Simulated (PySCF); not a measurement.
## Löwdin shares of the frontier orbitals

TaCpBr4, C5H5Br4Ta (singlet state).
Geometry (PBE0-D3(BJ)/def2-SVP, Å), atoms numbered from 1 in this order:
```
atom  x, y, z in Å
Ta1    0.0051    0.0040   -1.1695
C2    -0.7948   -0.9217    0.9109
C3    -1.1157    0.4585    0.9345
C4     0.0977    1.1901    0.9589
C5     1.1686    0.2619    0.9523
C6     0.6172   -1.0431    0.9232
H7    -1.5071   -1.7420    0.8394
H8    -2.1171    0.8824    0.8952
H9     0.1901    2.2734    0.9552
H10    2.2273    0.5098    0.9393
H11    1.1797   -1.9733    0.8679
Br12   2.3899    0.0073   -1.9879
Br13   0.0035    2.3873   -1.9929
Br14  -2.3813    0.0055   -1.9870
Br15   0.0042   -2.3763   -1.9954
```

Theory: PySCF 2.14.0, density-fitted response routines, TDDFT B3LYP/def2-SVPD, vertical, gas phase, core orbitals frozen in the response, def2 core potentials past Kr. Spin–orbit coupling is left out.

Frontier orbitals with the atoms that hold most of them (Löwdin shares over 4%, at most four atoms; ? is withheld):

```csv
orbital,ε (eV),atoms
HOMO-3,-7.73,"Br12 24%, Br15 23%, Br14 23%, Br13 23%"
HOMO-2,-7.50,"Br13 24%, Br15 22%, Br12 17%, Br14 16%"
HOMO-1,-7.49,"Br14 24%, Br12 24%, Br13 17%, Br15 15%"
HOMO,?,?
LUMO,-3.90,?
LUMO+1,-3.15,"Ta1 65%, Br15 7%, Br13 7%, Br12 7%"
LUMO+2,-1.80,"Ta1 57%, Br14 9%, C3 8%, Br12 8%"
```

Question: Which atoms hold the LUMO, and with what shares?

Answer: Ta1 (bonded to 4 Br and 5 C) 60%; Br15 (bonded to Ta) 8%; Br14 (bonded to Ta) 7%; Br12 (bonded to Ta) 7%. By element: tantalum 60%, bromine 22% or more.

Question: Which atoms hold the HOMO, and with what shares?

Answer: Br14 (bonded to Ta) 25%; Br13 (bonded to Ta) 25%; Br15 (bonded to Ta) 25%; Br12 (bonded to Ta) 24%.

Question: What is the HOMO energy, and the HOMO–LUMO gap?

Answer: ε(HOMO) = -6.98 eV; the gap is 3.08 eV (0.1132 hartree).

Question: How does S1 compare with the orbital gap of 3.08 eV?

Answer: S1 is at 2.35 eV (f = 0.0000), 0.73 eV below the gap, made of HOMO→LUMO (97%). Without the coupling terms of the response equations the lowest excitation would equal the gap.

For S1 the Löwdin share of tantalum is at most 1% in HOMO and 60% in LUMO (ligand-to-metal charge transfer by this measure).

Next come S2 at 2.65 eV (f 0.0090), HOMO-2/HOMO-1→LUMO (≥93%); S3 at 2.66 eV (f 0.0092), HOMO-2/HOMO-1→LUMO (≥93%); S4 at 2.79 eV (f 0.0000), HOMO-3→LUMO (67%), HOMO→LUMO+1 (32%); S5 at 2.86 eV (f 0.0000), HOMO→LUMO+1 (67%), HOMO-3→LUMO (32%).

Orbitals of the list HOMO-3 to LUMO+2 that lie within 0.01 eV of each other are written together with a slash and their weights summed (≥ marks a lower bound); for degenerate orbitals outside that list single weights are arbitrary.

Löwdin shares depend on the basis, the more so with diffuse functions.

Timing: the TDDFT B3LYP/def2-SVPD run behind this (15 atoms in its input) needed 5.9 min on 2 threads of AMD EPYC 9R45, with a peak memory of 3.2 GiB. The host was shared with other jobs.
